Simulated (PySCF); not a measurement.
**Distorted geometries of [Ac(CO3)]+**

[Ac(CO3)]+ (singlet). PySCF 2.14.0, RKS BP86, Ac Stuttgart RSC 1997 with ECP60, O def2-SVP, C def2-SVP; non-relativistic Hamiltonian with scalar-relativistic core potentials where named; density fitting; no spin-orbit coupling. Relaxed geometry:

```xyz
5

Ac    0.0000    0.0000   -0.2923
O     1.1242    0.0000    1.5887
O    -1.1242    0.0000    1.5887
C     0.0000    0.0000    2.4245
O     0.0000    0.0000    3.6147
```

Order these distorted geometries by energy above the relaxed one, lowest first.
A.
```xyz
5

Ac   -0.0431   -0.0255   -0.2686
O     1.1155    0.0024    1.5685
O    -1.1172    0.0219    1.5815
C     0.0360    0.0154    2.4259
O     0.0089   -0.0142    3.6171
```
B.
```xyz
5

Ac    0.0011   -0.1016   -0.4109
O     1.1018    0.0946    1.5934
O    -0.9897   -0.0728    1.7593
C     0.0010    0.1663    2.4414
O    -0.1142   -0.0864    3.5410
```
C.
```xyz
5

Ac   -0.2014    0.1577   -0.4115
O     1.2687   -0.1555    1.4831
O    -0.9042   -0.0926    1.5623
C     0.0312    0.1802    2.5310
O    -0.1943   -0.0899    3.7594
```

A (0.04 eV), B (2.04 eV), C (2.42 eV).

Which forces (eV/Å) act in the one that lies 0.04 eV up?


```
Ac  -0.02 -0.02 -1.16
O    0.61  0.06  0.63
O   -0.24  0.07  0.70
C   -0.55 -0.21  0.14
O    0.21  0.10 -0.31
```
Forces carry noise of the integration grid, about 0.01 to 0.03 eV/Å.

Time and hardware: 4 timed runs behind this (inputs of 5 atoms) needed 7 to 59 s of wall time each, on 4 threads of Intel Xeon Platinum 8375C (Ice Lake). The hosts were shared with other jobs.
